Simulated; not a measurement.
The numbers below are computed, except where a source is named.
Cm58+, 38 electrons, occupied as [Kr] 4d2. Code: a radial shooting solver on a logarithmic mesh with Libxc functionals. Model: scalar-relativistic Kohn-Sham, revPBE, spin-polarised, spherical densities, point nucleus; open shells are filled with parallel spins first (spin-orbit coupling, left out, can overturn this in heavy ions).

Normalised radial functions P(r) = r R(r), r in bohr:

```
   r/bohr * 4s up, o 4d up (the largest magnitude, 2.29, reaches the edge; | marks zero, & curves that meet)
0.0007472                             o   *
0.0009424                             o   *
 0.001198                             o    *
 0.001523                             o     *
 0.001921                             o     *
 0.002442                             o      *
 0.003104                             o      *
 0.003914                             o       *
 0.004976                             o       *
 0.006326                             o      *
 0.007978                             o     *
  0.01014                             o   *
  0.01289                             |&
  0.01626                           * |o
  0.02067                       *     | o
  0.02628                   *         |   o
  0.03314                 *           |     o
  0.04212                   *         |        o
  0.05355                         *   |            o
  0.06753                             |    *         o
  0.08585                             |             * o
   0.1091                             |            o   *
   0.1387                             |   o    *
    0.175                    o *      |
   0.2224      * o                    |
   0.2828  * o                        |
   0.3566        o*                   |
   0.4533                  o *        |
   0.5763                         o * |
   0.7268                            o*
   0.9239                             &
```

4s up: eigenvalue -4447.7 eV, 3 radial nodes at r = 0.0142, 0.0597, 0.159 bohr, <r> = 0.274 bohr, 90 % of the charge inside 0.388 bohr. 4d up: eigenvalue -3605.0 eV, 1 radial node at r = 0.150 bohr, <r> = 0.287 bohr, 90 % of the charge inside 0.416 bohr.

Time and hardware: the run behind this took 0.28 s (wall time) on one thread (processor not recorded).
